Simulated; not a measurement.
Molecule: fluoro(trimethyl)germane, C3H9FGe, charge 0, multiplicity 1. 
Coordinates optimised at B3LYP-D3(BJ)/def2-TZVP:
```
Ge
F 1 1.7710
C 1 1.9544 2 105.16
H 3 1.0897 1 110.08 2 -59.97
H 3 1.0897 4 108.81 1 -120.71
H 3 1.0911 4 108.73 5 -118.27
C 1 1.9544 2 105.16 3 120.00
H 7 1.0897 1 110.08 2 59.97
H 7 1.0897 8 108.81 1 120.71
H 7 1.0911 8 108.73 9 118.27
C 1 1.9544 2 105.16 7 120.00
H 11 1.0897 1 110.08 2 -59.97
H 11 1.0897 12 108.81 1 -120.71
H 11 1.0911 12 108.73 13 -118.27
```

Basis-set convergence of Hartree-Fock and CCSD correlation energies (hartree) with the program. Cores are frozen in the correlated levels unless marked. No spin-orbit coupling. The frozen core is the preceding noble-gas configuration, with the filled d and f shells of earlier blocks. No relativistic terms.

```
basis    functions        E(HF)  E(corr, CCSD)
-------  ---------  -----------  -------------
cc-pVDZ        128  -2293.69014       -0.78236
cc-pVTZ        289  -2293.84074       -0.95890
cc-pVQZ        558  -2293.86165       -1.01505
```

Extrapolating the two largest sets (X = 3 and 4) as X^-3: E(corr) = (64·(-1.01505) - 27·(-0.95890))/37 = -1.0560 Eh, an estimate of the basis-set limit. The largest set recovers 96.1 % of it, the smallest 74.1 %.
